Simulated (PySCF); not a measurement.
PySCF was given this input:
```python
from pyscf import gto, scf, ci

mol = gto.M(
    atom='''
C    -1.39687184    0.83554816   -0.41512115
C    -0.64617244   -0.47232902   -0.36364883
S     1.03921045   -0.29895051    0.37330792
H    -1.56034075    1.25061175    0.57694656
H    -0.88922469    1.57243792   -1.03357573
H    -2.37373727    0.65209273   -0.85884729
H    -1.15365990   -1.21533529    0.25229539
H    -0.48347414   -0.89395523   -1.35599440
H     1.41579051    0.79650901   -0.32877442
H     0.67554476    0.44153247    1.44764304
''',
    basis='6-31g',
    charge=1,
    verbose=5,
)

mf = scf.RHF(mol)
mf.kernel()

myci = ci.CISD(mf)
myci.kernel()
print('E(CISD) = %.10f' % myci.e_tot)
mf.analyze()
```

Task: What total energy does CISD/6-31G (PySCF) give?

Result: -477.2109 Eh

Task: Estimate the nuclear repulsion energy that CISD/6-31G returns for this input.

Result: 116.9257 Eh

Task: Predict the SCF-reference HOMO energy from CISD/6-31G.

Result: -18.61 eV

Task: Predict the number of basis functions from CISD/6-31G.

Result: 45

Task: What is the computed SCF-reference HOMO-LUMO gap (CISD/6-31G)?

Result: 16.70 eV
